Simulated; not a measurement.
Results of a calculation; reference values are marked as such.
Mg+, configuration [Ne] 3s0.5 3p0.5 (fractional occupations, a model configuration).

Code: a radial shooting solver on a logarithmic mesh with Libxc functionals. Model: scalar-relativistic Kohn-Sham, SCAN, spin-polarised, spherical densities, finite nucleus; open shells are filled with parallel spins first; meta-GGA in the generalised Kohn-Sham scheme; Fermi nuclear charge, rms radius 3.057 fm.

Energy parts (hartree):
part                      energy
total                 -200.04310
kinetic                200.30544
electron-nucleus      -476.03410
Hartree                 91.96901
exchange-correlation   -16.28345

Orbitals (lengths in bohr, moments of r in powers of bohr; <r^-3> diverges for s and p1/2; r(max) is where P^2 peaks):
| orbital | occ. | eigenvalue (hartree) | <r^-3> | r(max) | <1/r> |
|---|---|---|---|---|---|
| 1s up | 1 | -46.99915 | - | 0.08510 | 11.63 |
| 1s down | 1 | -46.99616 | - | 0.08510 | 11.63 |
| 2s up | 1 | -3.41691 | - | 0.5455 | 2.111 |
| 2s down | 1 | -3.41489 | - | 0.5457 | 2.109 |
| 2p up | 3 | -2.13281 | 25.68 | 0.4798 | 1.961 |
| 2p down | 3 | -2.12835 | 25.70 | 0.4800 | 1.963 |
| 3s up | 0.5 | -0.45496 | - | 2.388 | 0.4663 |
| 3p up | 0.5 | -0.28538 | 1.174 | 2.871 | 0.3802 |

The highest occupied level is 3p up at -7.766 eV. Summed over all electrons, <r^2> = 16.08 bohr^2, which gives a Langevin (diamagnetic) susceptibility term of -12.7 x 10^-6 cm^3/mol.

Cost: the run behind this took 0.21 s (wall time) on one thread (processor not recorded).
